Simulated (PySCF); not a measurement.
PySCF job for H3O3Si, SMILES O[Si](O)O (connectivity only; charge and spin as stated), charge +1, multiplicity 1, PBE/def2-TZVPD. Geometry: r2SCAN-D4/def2-SVP. The multiplicity is an assumed one; other spin states were not compared. The isomer is the one that the SMILES or the coordinates give; other isomers of the formula were not compared. Other conformers were not sampled.

```python
import numpy as np
from pyscf import gto, scf, dft, lo
from pyscf.data import radii
from pyscf.prop.polarizability import rks as pol

mol = gto.M(
    atom='''
    O    -1.47294435   -0.53227576    0.00000000
    Si    0.01014814    0.00730344    0.00000000
    O     1.19850920   -1.03798386   -0.00000000
    O     0.09807008    1.58267799    0.00000000
    H    -1.75002574   -1.46221179   -0.00000000
    H     2.16117591   -0.92269521    0.00000001
    H     0.85769650    2.18331187   -0.00000001
    ''',
    basis='def2-TZVPD',
    charge=1,
    spin=0,
    symmetry=True,
    max_memory=1600,
    verbose=4,
)
mf = dft.RKS(mol, xc='pbe').density_fit(auxbasis='def2-universal-jkfit')
mf.grids.level = 3
mf.conv_tol = 1e-10
mf.max_cycle = 100
mf.kernel()
mf.analyze()

# [left out here: the lines that compute and print the populations, bond orders and multipoles]
```

Log of the run:

```
PySCF version 2.14.0

[INPUT] verbose = 4
[INPUT] num. atoms = 7
[INPUT] num. electrons = 40
[INPUT] charge = 1
[INPUT] spin (= nelec alpha-beta = 2S) = 0
[INPUT] symmetry True subgroup None
[INPUT] Mole.unit = angstrom
[INPUT] Symbol           X                Y                Z      unit          X                Y                Z       unit  Magmom
[INPUT]  1 O     -1.472944350000  -0.532275760000   0.000000000000 AA   -2.783461418226  -1.005855409145   0.000000000000 Bohr   0.0
[INPUT]  2 Si     0.010148140000   0.007303440000   0.000000000000 AA    0.019177205274   0.013801501367   0.000000000000 Bohr   0.0
[INPUT]  3 O      1.198509200000  -1.037983860000   0.000000000000 AA    2.264854145772  -1.961505217119   0.000000000000 Bohr   0.0
[INPUT]  4 O      0.098070080000   1.582677990000   0.000000000000 AA    0.185325592214   2.990827944477   0.000000000000 Bohr   0.0
[INPUT]  5 H     -1.750025740000  -1.462211790000   0.000000000000 AA   -3.307069359539  -2.763179819210   0.000000000000 Bohr   0.0
[INPUT]  6 H      2.161175910000  -0.922695210000   0.000000010000 AA    4.084030576908  -1.743641243348   0.000000018897 Bohr   0.0
[INPUT]  7 H      0.857696500000   2.183311870000  -0.000000010000 AA    1.620811482998   4.125861478812  -0.000000018897 Bohr   0.0

nuclear repulsion = 180.428660598991
point group symmetry = Cs
symmetry origin: [ 3.22636160e-09 -4.60908775e-10  0.00000000e+00]
symmetry axis x: [1.00000000e+00 1.10486808e-08 3.48568509e-10]
symmetry axis y: [-1.10486808e-08  1.00000000e+00 -8.02963321e-10]
symmetry axis z: [-3.48568518e-10  8.02963023e-10  1.00000000e+00]
num. orbitals of irrep A' = 131
num. orbitals of irrep A" = 59
number of shells = 72
number of NR pGTOs = 267
number of NR cGTOs = 190
basis = def2-TZVPD
ecp = {}


[settings echo left out]
init E= -517.312836513681
HOMO (A") = -0.439921745407967  LUMO (A') = -0.125006866393853  gap/eV = 8.56927
cycle= 1 E= -516.252862851108  delta_E= 1.06  |g|= 1.32  |ddm|= 2.34
HOMO (A') = -0.372254710640239  LUMO (A') = -0.257562993032522  gap/eV = 3.12092
cycle= 2 E= -515.146763936936  delta_E= 1.11  |g|= 2.73  |ddm|= 2.62
HOMO (A") = -0.544106615689188  LUMO (A') = -0.294592423055363  gap/eV = 6.78963
cycle= 3 E= -516.543413245464  delta_E= -1.4  |g|= 0.182  |ddm|= 2.02
HOMO (A") = -0.535001316462452  LUMO (A') = -0.303529891171195  gap/eV = 6.29866
cycle= 4 E= -516.544469956585  delta_E= -0.00106  |g|= 0.188  |ddm|= 0.217
HOMO (A") = -0.541747373209597  LUMO (A') = -0.301417858983044  gap/eV = 6.53970
cycle= 5 E= -516.5505150433  delta_E= -0.00605  |g|= 0.0339  |ddm|= 0.11
HOMO (A") = -0.538837429349723  LUMO (A') = -0.298896840329562  gap/eV = 6.52912
cycle= 6 E= -516.550741749655  delta_E= -0.000227  |g|= 0.00894  |ddm|= 0.0301
HOMO (A") = -0.539652179842566  LUMO (A') = -0.299501485335483  gap/eV = 6.53483
cycle= 7 E= -516.550752268917  delta_E= -1.05e-05  |g|= 0.00486  |ddm|= 0.00624
HOMO (A") = -0.539944722415431  LUMO (A') = -0.299595951901331  gap/eV = 6.54022
cycle= 8 E= -516.550756166473  delta_E= -3.9e-06  |g|= 0.00131  |ddm|= 0.00298
HOMO (A") = -0.539930406159225  LUMO (A') = -0.299572386874104  gap/eV = 6.54047
cycle= 9 E= -516.550756455671  delta_E= -2.89e-07  |g|= 9.4e-05  |ddm|= 0.00101
HOMO (A") = -0.539922331907353  LUMO (A') = -0.299569105233807  gap/eV = 6.54034
cycle= 10 E= -516.550756457417  delta_E= -1.75e-09  |g|= 1.99e-05  |ddm|= 9.48e-05
HOMO (A") = -0.539923369105665  LUMO (A') = -0.299568672343433  gap/eV = 6.54038
cycle= 11 E= -516.550756457508  delta_E= -9.02e-11  |g|= 2.43e-06  |ddm|= 1.66e-05
HOMO (A") = -0.53992360966276  LUMO (A') = -0.299568962474765  gap/eV = 6.54038
Extra cycle  E= -516.550756457508  delta_E= -3.41e-13  |g|= 2.05e-06  |ddm|= 2.62e-06
converged SCF energy = -516.550756457508
**** SCF Summaries ****
Total Energy =                        -516.550756457507873
Nuclear Repulsion Energy =             180.428660598991286
One-electron Energy =                -1062.950580965130484
Two-electron Energy =                  365.971163908631240
Two-electron Coulomb Energy =          413.256796207944262
DFT Exchange-Correlation Energy =      -47.285632299313008
HOMO-LUMO gap [eV] =                     6.540383086333431
Wave-function symmetry = A'
occupancy for each irrep:     A'   A"
                              16    4
**** MO energy ****
MO #1 (A' #1), energy= -65.7293338719235 occ= 2
MO #2 (A' #2), energy= -19.0199097433647 occ= 2
MO #3 (A' #3), energy= -19.0176730921612 occ= 2
MO #4 (A' #4), energy= -19.0132840996906 occ= 2
MO #5 (A' #5), energy= -5.36857430534273 occ= 2
MO #6 (A" #1), energy= -3.78395884431035 occ= 2
MO #7 (A' #6), energy= -3.77749072247012 occ= 2
MO #8 (A' #7), energy= -3.77570043818015 occ= 2
MO #9 (A' #8), energy= -1.19593777214656 occ= 2
MO #10 (A' #9), energy= -1.1707584073983 occ= 2
MO #11 (A' #10), energy= -1.16646956578041 occ= 2
MO #12 (A' #11), energy= -0.800394799191722 occ= 2
MO #13 (A' #12), energy= -0.752292238079145 occ= 2
[...]
pop of  0 O 3px           0.00213
pop of  0 O 3py           0.00377
pop of  0 O 3pz           0.00279
pop of  0 O 4px           0.00128
pop of  0 O 4py           0.00132
pop of  0 O 4pz           0.00146
pop of  0 O 5px           0.00060
pop of  0 O 5py           0.00047
pop of  0 O 5pz           0.00103
pop of  0 O 3dxy          0.00323
pop of  0 O 3dyz          0.00052
pop of  0 O 3dz^2         0.00295
pop of  0 O 3dxz          0.00382
pop of  0 O 3dx2-y2       0.00544
pop of  0 O 4dxy          0.00107
pop of  0 O 4dyz          0.00039
pop of  0 O 4dz^2         0.00072
pop of  0 O 4dxz          0.00095
pop of  0 O 4dx2-y2       0.00071
pop of  0 O 5dxy          0.00052
pop of  0 O 5dyz          0.00038
pop of  0 O 5dz^2         0.00036
pop of  0 O 5dxz          0.00011
pop of  0 O 5dx2-y2       0.00050
pop of  0 O 4f-3          0.00034
pop of  0 O 4f-2          0.00015
pop of  0 O 4f-1          0.00032
pop of  0 O 4f+0          0.00022
pop of  0 O 4f+1          0.00019
pop of  0 O 4f+2          0.00002
pop of  0 O 4f+3          0.00048
pop of  1 Si 1s           1.99998
pop of  1 Si 2s           1.99953
pop of  1 Si 3s           0.66443
pop of  1 Si 4s           0.00560
pop of  1 Si 5s           0.00299
pop of  1 Si 6s           0.00088
pop of  1 Si 2px          1.99981
pop of  1 Si 2py          1.99981
pop of  1 Si 2pz          1.99979
pop of  1 Si 3px          0.50798
pop of  1 Si 3py          0.50637
pop of  1 Si 3pz          0.50597
pop of  1 Si 4px          0.00815
pop of  1 Si 4py          0.00823
pop of  1 Si 4pz          0.00943
pop of  1 Si 5px          0.00460
pop of  1 Si 5py          0.00498
pop of  1 Si 5pz          0.00016
pop of  1 Si 6px          0.00041
pop of  1 Si 6py          0.00046
pop of  1 Si 6pz          0.00003
pop of  1 Si 3dxy         0.01090
pop of  1 Si 3dyz         0.01877
pop of  1 Si 3dz^2        0.00275
pop of  1 Si 3dxz         0.01897
pop of  1 Si 3dx2-y2      0.00995
pop of  1 Si 4dxy         0.00653
pop of  1 Si 4dyz         0.00315
pop of  1 Si 4dz^2        0.00046
pop of  1 Si 4dxz         0.00285
pop of  1 Si 4dx2-y2      0.00486
pop of  1 Si 5dxy         0.00330
pop of  1 Si 5dyz         0.00045
pop of  1 Si 5dz^2        0.00090
pop of  1 Si 5dxz         0.00038
pop of  1 Si 5dx2-y2      0.00374
pop of  1 Si 4f-3         0.00109
pop of  1 Si 4f-2         0.00039
pop of  1 Si 4f-1         0.00071
pop of  1 Si 4f+0         0.00135
pop of  1 Si 4f+1         0.00074
pop of  1 Si 4f+2         0.00024
pop of  1 Si 4f+3         0.00175
pop of  2 O 1s            1.99993
pop of  2 O 2s            1.59782
pop of  2 O 3s            0.00229
pop of  2 O 4s            0.00131
pop of  2 O 5s            0.00037
pop of  2 O 6s            0.00017
pop of  2 O 2px           1.44941
pop of  2 O 2py           1.76180
pop of  2 O 2pz           1.80084
pop of  2 O 3px           0.00374
pop of  2 O 3py           0.00179
pop of  2 O 3pz           0.00279
pop of  2 O 4px           0.00131
pop of  2 O 4py           0.00141
pop of  2 O 4pz           0.00140
pop of  2 O 5px           0.00083
pop of  2 O 5py           0.00097
pop of  2 O 5pz           0.00105
pop of  2 O 3dxy          0.00456
pop of  2 O 3dyz          0.00343
pop of  2 O 3dz^2         0.00261
pop of  2 O 3dxz          0.00023
pop of  2 O 3dx2-y2       0.00317
pop of  2 O 4dxy          0.00077
pop of  2 O 4dyz          0.00099
pop of  2 O 4dz^2         0.00067
pop of  2 O 4dxz          0.00027
pop of  2 O 4dx2-y2       0.00071
pop of  2 O 5dxy          0.00029
pop of  2 O 5dyz          0.00025
pop of  2 O 5dz^2         0.00055
pop of  2 O 5dxz          0.00038
pop of  2 O 5dx2-y2       0.00073
pop of  2 O 4f-3          0.00028
pop of  2 O 4f-2          0.00011
pop of  2 O 4f-1          0.00010
pop of  2 O 4f+0          0.00021
pop of  2 O 4f+1          0.00042
pop of  2 O 4f+2          0.00007
pop of  2 O 4f+3          0.00061
pop of  3 O 1s            1.99993
pop of  3 O 2s            1.59156
pop of  3 O 3s            0.00169
pop of  3 O 4s            0.00125
pop of  3 O 5s            0.00037
pop of  3 O 6s            0.00015
pop of  3 O 2px           1.66971
pop of  3 O 2py           1.53642
pop of  3 O 2pz           1.79966
pop of  3 O 3px           0.00280
pop of  3 O 3py           0.00300
pop of  3 O 3pz           0.00282
pop of  3 O 4px           0.00140
pop of  3 O 4py           0.00129
pop of  3 O 4pz           0.00144
pop of  3 O 5px           0.00068
pop of  3 O 5py           0.00069
pop of  3 O 5pz           0.00103
pop of  3 O 3dxy          0.00321
pop of  3 O 3dyz          0.00251
pop of  3 O 3dz^2         0.00274
pop of  3 O 3dxz          0.00144
pop of  3 O 3dx2-y2       0.00488
pop of  3 O 4dxy          0.00077
pop of  3 O 4dyz          0.00066
pop of  3 O 4dz^2         0.00070
pop of  3 O 4dxz          0.00067
pop of  3 O 4dx2-y2       0.00091
pop of  3 O 5dxy          0.00080
pop of  3 O 5dyz          0.00013
pop of  3 O 5dz^2         0.00045
pop of  3 O 5dxz          0.00045
pop of  3 O 5dx2-y2       0.00030
pop of  3 O 4f-3          0.00060
pop of  3 O 4f-2          0.00007
pop of  3 O 4f-1          0.00030
pop of  3 O 4f+0          0.00022
pop of  3 O 4f+1          0.00022
pop of  3 O 4f+2          0.00011
pop of  3 O 4f+3          0.00031
pop of  4 H 1s            0.56500
pop of  4 H 2s            0.00664
pop of  4 H 3s            0.00681
pop of  4 H 2px           0.00162
pop of  4 H 2py           0.00109
pop of  4 H 2pz           0.00114
pop of  4 H 3px           0.00119
pop of  4 H 3py           0.00029
pop of  4 H 3pz           0.00053
pop of  5 H 1s            0.56557
pop of  5 H 2s            0.00680
pop of  5 H 3s            0.00690
pop of  5 H 2px           0.00122
pop of  5 H 2py           0.00139
pop of  5 H 2pz           0.00116
pop of  5 H 3px           0.00056
pop of  5 H 3py           0.00073
pop of  5 H 3pz           0.00049
pop of  6 H 1s            0.56512
pop of  6 H 2s            0.00661
pop of  6 H 3s            0.00694
pop of  6 H 2px           0.00102
pop of  6 H 2py           0.00162
pop of  6 H 2pz           0.00115
pop of  6 H 3px           0.00027
pop of  6 H 3py           0.00099
pop of  6 H 3pz           0.00050
 [note: PySCF takes these on meta-Lowdin orbitals]
 ** Mulliken atomic charges  **
charge of    0O =     -0.63382
charge of    1Si =      1.67614
charge of    2O =     -0.65063
charge of    3O =     -0.63834
charge of    4H =      0.41568
charge of    5H =      0.41518
charge of    6H =      0.41579

WARN: System has nonzero charge 1; the dipole moment is origin-dependent.
Location of origin: [0. 0. 0.]

Dipole moment(X, Y, Z, Debye):  2.66700, -0.28794, -0.00000
Mulliken charges [-0.2632  0.7793 -0.3214 -0.3075  0.3701  0.3708  0.3719] spin [0. 0. 0. 0. 0. 0. 0.]
lowdin charges [0.044  0.5179 0.0253 0.0393 0.1278 0.1217 0.1241] spin [0. 0. 0. 0. 0. 0. 0.]
meta_lowdin charges [-0.6338  1.6761 -0.6506 -0.6383  0.4157  0.4152  0.4158] spin [0. 0. 0. 0. 0. 0. 0.]
IAO charges [-0.6926  1.7804 -0.7036 -0.6936  0.4367  0.4361  0.4366] spin [0. 0. 0. 0. 0. 0. 0.]
bond order O1-Si2: Mayer 1.446, Wiberg (Lowdin) 1.823
bond order O1-O3: Mayer -0.002, Wiberg (Lowdin) 0.265
bond order Si2-O3: Mayer 1.348, Wiberg (Lowdin) 1.828
bond order O1-O4: Mayer -0.009, Wiberg (Lowdin) 0.279
bond order Si2-O4: Mayer 1.405, Wiberg (Lowdin) 1.833
bond order O3-O4: Mayer 0.059, Wiberg (Lowdin) 0.244
bond order O1-H5: Mayer 0.835, Wiberg (Lowdin) 1.127
bond order Si2-H5: Mayer 0.031, Wiberg (Lowdin) 0.167
bond order Si2-H6: Mayer 0.020, Wiberg (Lowdin) 0.162
bond order O3-H6: Mayer 0.833, Wiberg (Lowdin) 1.140
bond order Si2-H7: Mayer 0.022, Wiberg (Lowdin) 0.163
bond order O4-H7: Mayer 0.833, Wiberg (Lowdin) 1.137
dipole / D [ 2.667  -0.2879 -0.    ] traceless quadrupole (Buckingham) / D A [[ 5.959   9.0494  0.    ]
 [ 9.0494  2.8352 -0.    ]
 [ 0.     -0.     -8.7942]]
ESP charges [-0.4361  1.0323 -0.5166 -0.4314  0.4574  0.4626  0.4318]
Isotropic polarizability 31.3094782188
Polarizability anisotropy 9.99715916331
```

The run converged.

Cost: about 50 core-seconds (a rough figure).
